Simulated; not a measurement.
The gradient vanishes at this geometry of C3H10Al2 (point group C1).

```xyz
15

C      0.1865    -0.1385     1.6325
C     -0.1865     0.1008     0.1683
C     -0.3150    -1.2256    -0.6182
Al     1.4428     0.3288    -0.9204
Al    -1.4010     1.5229    -0.2613
H      1.1319    -0.6828     1.7568
H      0.2865     0.8009     2.1823
H     -0.5846    -0.7295     2.1423
H     -0.9025    -1.1351    -1.5344
H      0.6540    -1.7103    -0.9214
H     -0.7685    -1.9998     0.0089
H      2.8011    -0.1546    -0.2605
H      1.3507     0.7524    -2.4487
H     -2.2050     1.4890    -1.6353
H     -1.4903     2.7814     0.7092
```
Charge 0, spin multiplicity 1.

Q: A frequency calculation with PBE0/def2-TZVP, restricted follows. What does it show?

A: Minimum. Modes (cm⁻¹): 124, 158, 172, 187, 208, 238 (the lowest ones). Another start of this set ends 1.51 eV lower at this level ([CH3][Al]([CH3])[CH2][AlH2]; C1). The multiplicity was held at 1; other spin states were not compared.
